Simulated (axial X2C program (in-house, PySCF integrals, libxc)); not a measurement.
## Which molecule has these constants?

Calculated with an in-house relativistic program for diatomic molecules, spin-free (one-electron X2C) or two-component (2c: spin–orbit coupling with atomic mean-field Coulomb and Gaunt terms, which also bring small scalar terms), in Dyall basis sets with cores contracted in-house; open shells are unrestricted.

A two-component CCSD(T) calculation in a Dyall 3-zeta basis gave Re = 1.773 Å, ωe = 1704.8 cm⁻¹, Ω = 1/2.

Question: Which molecule is it?
A. SnH
B. FlH
C. SiH
D. GeH

Answer: A. The others have GeH 1.587 Å and 1883.7 cm⁻¹ (Ω = 1/2); FlH 2.009 Å and 901.2 cm⁻¹ (Ω = 1/2); SiH 1.529 Å and 2028.3 cm⁻¹ (Ω = 1/2).

Frozen shells (counts by l): SnH Sn 4s3p1d, H none, 15 electrons correlated; GeH Ge 3s2p, H none, 15 electrons correlated; FlH Fl 6s5p3d2f, H none, 15 electrons correlated; SiH Si 2s1p, H none, 5 electrons correlated. Coupled cluster in natural virtuals with an MP2 remainder. Where the outer core of a metal is frozen, bonds come out longer and ionisation energies lower.

Each entry is the lowest single determinant of a limited PBE0 search at one distance. De goes to single-determinant-based atoms at the same level (for ions the charge split of lowest energy) and is withheld (n/a) where an atom does not fit its ground term or J level. Main or longest-lived isotopes. One determinant is a doubtful description, or other states lie close, for FlH; these need not be ground states, and all values refer to the states named. Some light 2c atoms are not at their ground J level, so De misses part of their lowering (0.04 eV or less).

Time and hardware: 4 timed runs behind this (inputs of 2 atoms) needed 5 s to 2 min of wall time each, on one thread of Intel Xeon at 2.3 GHz. The hosts were shared, so the times are rough.
